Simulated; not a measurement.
One geometry of InMe2(NH2) (C₂H₈InN), several levels of theory.

```yaml
crystal:
  periodic: [false, false, false]
  atoms:
    - {symbol: C, position_ang: [2.095903, -0.353917, -0.036552]}
    - {symbol: C, position_ang: [-1.215098, 1.744103, -0.032610]}
    - {symbol: In, position_ang: [-0.045816, -0.072317, 0.003683]}
    - {symbol: N, position_ang: [-1.130063, -1.783766, 0.090140]}
    - {symbol: H, position_ang: [2.343839, -1.417504, -0.161461]}
    - {symbol: H, position_ang: [2.538592, 0.002360, 0.906019]}
    - {symbol: H, position_ang: [2.547712, 0.217214, -0.860937]}
    - {symbol: H, position_ang: [-2.270921, 1.528669, 0.185000]}
    - {symbol: H, position_ang: [-1.149362, 2.211467, -1.026997]}
    - {symbol: H, position_ang: [-0.837739, 2.465348, 0.707246]}
    - {symbol: H, position_ang: [-0.735059, -2.716921, 0.101974]}
    - {symbol: H, position_ang: [-2.141997, -1.824757, 0.124495]}
basis:
  gaussian: {orbitals: def2-SVP, initial_orbitals: start.molden}
hamiltonian: {xc: pbe, dispersion: d4}
scf: {omitted_lower_state_checks: [starts]}
output: {orbitals: {seedname: orbitals}}
```

The file start.molden holds the orbitals of an earlier run on this structure, at another level or in another basis.

```sh
$ dft run in.yaml --threads 2 --pin off --events-out ev --progress --plain --max-ram 4352MiB
```

Shortened log:

```
Functional definition: PBE
1268 factors; their error is unknown
mean field evaluation 1: about -8859.8519 eV, gradient 3.0e1 eV
mean field evaluation 2: about -8860.3022 eV, gradient 6.5e-1 eV
mean field evaluation 4: about -8860.2707 eV, gradient 1.8e-1 eV
mean field -8860.27079804 eV, -325.6089461208 hartree, gradient 6.0e-5 eV, S^2 0.000000; 0 other end points of the search recorded, 0 dependent functions left out
reference -8860.27084592 eV, -325.6089478802 hartree; 24, 24 occupied and 84, 84 virtual orbitals, 1268 factors
Total energy: -8860.46319095 eV, -325.6160164299 hartree
Checks for a lower state left out: starts
```

It took 1.5 s on 2 threads of Arm Neoverse V2 on a shared host.

First input, but with `gaussian: {orbitals: def2-TZVP, initial_orbitals: start.molden}`, `output: {forces: true, orbitals: {seedname: orbitals}}` (abridged; 3.4 s):

```
Functional definition: PBE
mean field -8864.98012099 eV, -325.7820105470 hartree, gradient 1.3e-5 eV, S^2 0.000000
Total energy: -8865.17252796 eV, -325.7890813729 hartree
Atom 0 force     0.167582    -0.052663     0.002050 eV/Å
Atom 1 force    -0.121279     0.130163    -0.005985 eV/Å
Atom 2 force     0.094902     0.149731    -0.006642 eV/Å
Atom 3 force    -0.066028    -0.106782     0.005873 eV/Å
Atom 4 force    -0.021465     0.056547     0.007156 eV/Å
Atom 5 force    -0.033270    -0.016885    -0.051296 eV/Å
Atom 6 force    -0.041487    -0.027846     0.043588 eV/Å
Atom 7 force     0.062468     0.004474    -0.012738 eV/Å
Atom 8 force     0.001999    -0.032748     0.056082 eV/Å
Atom 9 force    -0.010825    -0.055071    -0.040130 eV/Å
Atom 10 force     0.056469    -0.070123     0.000877 eV/Å
Atom 11 force    -0.089064     0.021202     0.001165 eV/Å
Dipole moment:     0.010670     0.017013    -0.002005 e Å
Checks for a lower state left out: starts
```

First input, but with `gaussian: {orbitals: def2-TZVP, initial_orbitals: start.molden}`, `hamiltonian: {xc: hse06, dispersion: d4}` (abridged; 4.2 s):

```
Functional definition: HSE06
mean field -8865.20441485 eV, -325.7902531942 hartree, gradient 1.6e-5 eV, S^2 0.000000
Total energy: -8865.35922517 eV, -325.7959423687 hartree
Checks for a lower state left out: starts
```

The first input with `gaussian: {orbitals: def2-TZVP, initial_orbitals: start.molden}`, `hamiltonian: {xc: r2scan, dispersion: d4}` (abridged; 5.5 s):

```
Functional definition: r2SCAN
mean field -8869.65800869 eV, -325.9539197490 hartree, gradient 2.0e-5 eV, S^2 0.000000
Total energy: -8869.70686263 eV, -325.9557150983 hartree
Checks for a lower state left out: starts
```

Geometry: PBE0-D4/def2-SVP.

In the def2 sets In takes a core potential; there is no spin–orbit coupling. HSE06 is defined as in plane-wave codes, on full-range PBE exchange.
